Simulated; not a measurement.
Coupled-cluster diagnostics for TiSi2.

Geometry of the singlet (PBE0-D4/def2-TZVP):

```
atom   x (Å)   y (Å)   z (Å)
 Ti1   0.282   0.700   1.121
 Si2  -0.500  -1.218   0.072
 Si3   0.218   0.519  -1.193
```

Correlated methods freeze 15 core orbitals; core or outer-core shells of Ti are correlated, in sets that lack core-valence functions. In CCSD on the charge 0 quintet the largest single amplitude is 0.29, so its Hartree–Fock determinant may place the open shell otherwise than the density functionals do. The geometry of the singlet was relaxed on an unsound state (restricted singlet, unstable towards broken spin symmetry). The structure comes from a short search, and lower isomers may exist.

Geometry of the charge 0 triplet (PBE0-D4/def2-TZVP):

| atom | x (Å) | y (Å) | z (Å) |
| --- | --- | --- | --- |
| Ti1 | -0.5994 | -1.0349 | 0.7609 |
| Si2 | 1.2790 | 0.2671 | 0.0506 |
| Si3 | -0.6796 | 0.7678 | -0.8115 |

Geometry of the charge 0 quintet (PBE0-D4/def2-TZVP):

Cartesian coordinates in Å:
```
Ti 0.389 -0.899 1.201
Si 0.403 -0.161 -1.251
Si -0.793 1.060 0.051
```

Estimate the CCSD(T) correlation energy, the shares of MP2 and (T), T1 and the reference's ⟨S²⟩ for: charge 0, singlet, own geometry in def2-TZVPP; charge 0, singlet, own geometry in def2-TZVPD; charge 0, triplet, own geometry in def2-TZVPP; charge 0, quintet, own geometry in def2-TZVPP; charge 1, doublet, vertical in def2-TZVPP; charge -1, doublet, vertical in def2-TZVPD; and the rough time on 4 threads of Intel Xeon 6975P-C on a shared host.


```csv
state,basis,correlation (eV),MP2 share (%),(T) share (%),T1,⟨S²⟩ (pure),wall time,remarks
"charge 0, singlet, own geometry",def2-TZVPP,-18.711,88.1,8.1,0.079,0.00 (0.00),44 s,"large T1 (0.079), restricted SCF unstable"
"charge 0, singlet, own geometry",def2-TZVPD,-17.249,87.7,8.2,0.078,0.00 (0.00),26 s,"large T1 (0.078), restricted SCF unstable"
"charge 0, triplet, own geometry",def2-TZVPP,-16.859,83.5,7.1,0.091,2.81 (2.00),22 s,"large T1 (0.091), spin-contaminated (⟨S²⟩ 2.81)"
"charge 0, quintet, own geometry",def2-TZVPP,-16.184,85.3,6.4,0.091,6.06 (6.00),10 s,large T1 (0.091)
"charge 1, doublet, vertical",def2-TZVPP,-16.008,80.6,7.4,0.103,2.64 (0.75),12 s,"flagged by the program, large T1 (0.103), spin-contaminated (⟨S²⟩ 2.64)"
"charge -1, doublet, vertical",def2-TZVPD,-15.772,81.5,7.2,0.098,2.59 (0.75),21 s,"flagged by the program, large T1 (0.098), spin-contaminated (⟨S²⟩ 2.59)"
```
Customary marks for T1 are 0.02 (closed shells), 0.045 (open shells) and about 0.05 (3d metals). T1 exceeds 0.02 in 6 of 6 rows and 0.045 in 6; the higher it lies, the less the single-reference result can be trusted.
